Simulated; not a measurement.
Kinetic energies: the exact non-interacting value of the Kohn-Sham orbitals and orbital-free approximations, as 100 (|E| - |E exact|)/|E exact|, negative where the magnitude is too small. Species: Bi [Hg] 6p3; I2+ [Kr] 4d10 5s2 5p3; Pb3+ [Xe] 4f14 5d10 6s1; Po+ [Hg] 6p3; B2+ [He] 2s1. All-electron calculation, non-relativistic Kohn-Sham, r2SCAN, spin-polarised, spherical densities, point nucleus; meta-GGA in the generalised Kohn-Sham scheme. Program: a radial shooting solver on a logarithmic mesh with Libxc functionals. Every spin shell is full or empty, so the densities are truly spherical. Functionals are evaluated on that one density, not self-consistently.

functional            Bi      I2+     Pb3+      Po+      B2+
exact (hartree)  20095.4  6917.08  19522.1  20676.0  23.3769
Thomas-Fermi       -4.55    -5.20    -4.57    -4.53    -9.86
von Weizsacker    -65.02   -59.20   -64.87   -65.16    -4.87
TF + vW           +30.43   +35.60   +30.56   +30.31   +85.27
TF + vW/5          +2.45    +2.96    +2.46    +2.44    +9.17
APBEK              +0.06    +0.12    +0.06    +0.06    +0.45
revAPBEK           +0.20    +0.30    +0.19    +0.20    +1.29
Thakkar            -0.77    -0.59    -0.77    -0.77    +0.72
Pearson            -0.81    -0.90    -0.82    -0.80    -3.84
LKT               +15.71   +18.79   +15.79   +15.65   +56.46
PG1               +12.25   +14.75   +12.31   +12.19   +49.11
Ernzerhof          -0.46    -0.40    -0.46    -0.45    +3.53

Timing: 5 timed runs behind this needed 0.06 to 0.22 s of wall time each (median 0.2 s), on one thread (processor not recorded).
